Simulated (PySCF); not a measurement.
**Telling isomers of C6H9N3 apart by NMR**

All values are calculated (PySCF 2.14.0 with density-fitted response routines): PBE0/pcSseg-1 with gauge-including orbitals, geometry from GFN2-xTB. Gas phase, single conformer, non-relativistic, equivalent nuclei averaged.

References, each an isolated molecule treated in the same way: ¹H, ¹³C vs TMS. Where no couplings were computed, multiplicities follow the n + 1 count of equivalent neighbours, and m marks all less simple cases (inequivalent or close neighbours, rings, F or P nearby). Shifts are as computed. Against solution values, carbons near 30 ppm lie about +3 ppm off and those near 130 ppm about +5 ppm. Of 1211 compounds with measured shifts, 218 miss one by over three times the rms of a fit or turn the order of signals round; such compounds aren't used in these exercises.

(1) Tabulate the signals of `Cc1cnn(C2CC2)n1`, `CC(C)c1ccnnn1`, `CCc1cnnnc1C`, `C=Cc1cnn(CC)n1`, `C=Cn1nncc1CC` and their relative energies.

(2) What is the quickest way to tell CCc1cnnnc1C from C=Cn1nncc1CC?

(3) What is the quickest way to tell CCc1cnnnc1C from C=Cc1cnn(CC)n1?

(4) What is the quickest way to tell CC(C)c1ccnnn1 from C=Cn1nncc1CC?

Answers

(1) 
```tsv
SMILES	carbon types	δC	δH	E rel. (kcal/mol)
Cc1cnn(C2CC2)n1	1×C 2×CH 2×CH2 1×CH3	147.7, 138.4, 34.3, 12.9, 10.3	7.46 (s, 1H), 3.50 (m, 1H), 2.47 (s, 3H), 1.13 (m, 2H), 1.01 (m, 2H)	6.0
CC(C)c1ccnnn1	1×C 3×CH 2×CH3	173.5, 153.7, 122.2, 41.3, 25.5	9.08 (d, 1H), 7.05 (d, 1H), 2.73 (sept, 1H), 1.63 (d, 6H)	15.6
CCc1cnnnc1C	2×C 1×CH 1×CH2 2×CH3	160.4, 153.3, 138.6, 26.7, 22.1, 17.9	8.93 (s, 1H), 2.92 (s, 3H), 2.56 (q, 2H), 1.21 (t, 3H)	12.6
C=Cc1cnn(CC)n1	1×C 2×CH 2×CH2 1×CH3	152.4, 135.8, 135.5, 120.6, 51.5, 19.2	7.97 (s, 1H), 7.10 (m, 1H), 6.13 (m, 1H), 5.68 (m, 1H), 4.44 (q, 2H), 1.45 (t, 3H)	0.0
C=Cn1nncc1CC	1×C 2×CH 2×CH2 1×CH3	144.3, 136.2, 131.7, 111.0, 20.5, 18.6	7.51 (s, 1H), 7.14 (m, 1H), 7.04 (m, 1H), 5.41 (m, 1H), 2.78 (q, 2H), 1.19 (t, 3H)	9.2
```

Energies are electronic energies at PBE0/pcSseg-1 on these geometries, without zero-point or thermal terms, each for the one conformer computed, which needn't be the lowest.

(2) Both give the same number of carbon signals, but DEPT or the intensities differ. The first has an aromatic CH next to a ring nitrogen at 153.3 ppm, the second a terminal =CH2 carbon at 111.0 ppm. Their most deshielded carbons lie at 160.4 and 144.3 ppm. In the proton spectra the most deshielded non-exchanging signals are 8.93 (s, 1H) and 7.51 (s, 1H).

(3) Both give the same number of carbon signals, but DEPT or the intensities differ. The first has an sp3 CH2 on an aromatic ring at 26.7 ppm, the second a terminal =CH2 carbon at 120.6 ppm. Their most deshielded carbons lie at 160.4 and 152.4 ppm. In the proton spectra the most deshielded non-exchanging signals are 8.93 (s, 1H) and 7.97 (s, 1H).

(4) Count the carbon signals: 5 against 6. The first has an sp3 CH on an aromatic ring at 41.3 ppm, the second a terminal =CH2 carbon at 111.0 ppm. Their most deshielded carbons lie at 173.5 and 144.3 ppm. In the proton spectra the most deshielded non-exchanging signals are 9.08 (d, 1H) and 7.51 (s, 1H).

Run times: 5 timed runs behind this (PBE0/pcSseg-1 NMR shielding; inputs of 18 atoms) took 24 to 38 s of wall time each (median 34 s), on one thread of Arm Neoverse V1 or Arm Neoverse V2. The hosts were shared with other jobs, which can slow a run.
